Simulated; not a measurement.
Values are calculated unless marked as measured or tabulated.
Q: The mean radii <r> (bohr) of the occupied orbitals of an atom or ion are listed with their occupations. Level of theory: Dirac Kohn-Sham, Wu-Cohen GGA, spin-unpolarised, spherical densities, finite nucleus; Fermi nuclear charge, rms radius of each element as measured or else 0.836 A^(1/3) + 0.57 fm (a radial shooting solver on a logarithmic mesh with Libxc functionals).

| orbital | occ. | <r> |
|---|---|---|
| 1s1/2 | 2 | 0.01344 |
| 2s1/2 | 2 | 0.05562 |
| 2p1/2 | 2 | 0.04494 |
| 2p3/2 | 4 | 0.05531 |
| 3s1/2 | 2 | 0.1449 |
| 3p1/2 | 2 | 0.1359 |
| 3p3/2 | 4 | 0.1546 |
| 3d3/2 | 4 | 0.1332 |
| 3d5/2 | 6 | 0.1387 |
| 4s1/2 | 2 | 0.3146 |
| 4p1/2 | 2 | 0.3126 |
| 4p3/2 | 4 | 0.3494 |
| 4d3/2 | 4 | 0.3457 |
| 4d5/2 | 6 | 0.3566 |
| 4f5/2 | 6 | 0.3448 |
| 4f7/2 | 8 | 0.3502 |
| 5s1/2 | 2 | 0.6538 |
| 5p1/2 | 2 | 0.6790 |
| 5p3/2 | 4 | 0.7583 |
| 5d3/2 | 4 | 0.8471 |
| 5d5/2 | 6 | 0.8752 |
| 6s1/2 | 2 | 1.439 |
| 6p1/2 | 2 | 1.603 |
| 6p3/2 | 4 | 1.836 |
| 5f5/2 | 4 | 1.369 |
| 7s1/2 | 1 | 3.605 |
| 7p1/2 | 1 | 4.330 |

Name the element and its charge. Open shells, if any, fill j = l - 1/2 first.

A: Z = 93, neptunium, charge +1: Np+ in [Rn] 5f4 7s1 7p1. The 1s radius gives Z: for a bare nucleus <r> = (2 gamma + 1)/(2Z) with gamma = sqrt(1 - (Z/c)^2), 0.01327 bohr for Z = 93, and screening makes it slightly larger (0.01344 here). The occupations add up to 92, and the charge is Z minus that.

Timing: the run behind this took 0.3 s (wall time) on one thread (processor not recorded).
